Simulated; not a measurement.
Charge is removed step by step from the 6d (averaged over the sub-levels emptied) level of neutral roentgenium, starting from [Rn] 5f14 6d10 7s1. All-electron calculation, Dirac Kohn-Sham, PBE, spin-unpolarised, spherical densities, finite nucleus; Fermi nuclear charge, rms radius 6.05 fm (estimated from 0.836 A^(1/3) + 0.57 fm). Program: a radial shooting solver on a logarithmic mesh with Libxc functionals. At the starting occupation the eigenvalue is -6.535 eV. Estimate the energy to remove one whole electron from this level, the eigenvalue at the end, and how far E(n) bends from a straight line.

Answer. Delta-SCF 11.278 eV; final eigenvalue -16.260 eV; the deviation from the straight line is -1.217 eV at 0.5 electron removed, the largest on the grid computed. Slater's transition state (half an electron removed) gives 11.218 eV. Integrating minus the eigenvalue over the occupation (Janak's theorem) gives 11.278 eV. The mean slope of the eigenvalue, de/dn, is 9.72 eV per electron.

Run times: 9 timed runs behind this took 0.17 to 0.26 s of wall time each (median 0.19 s), on one thread (processor not recorded).
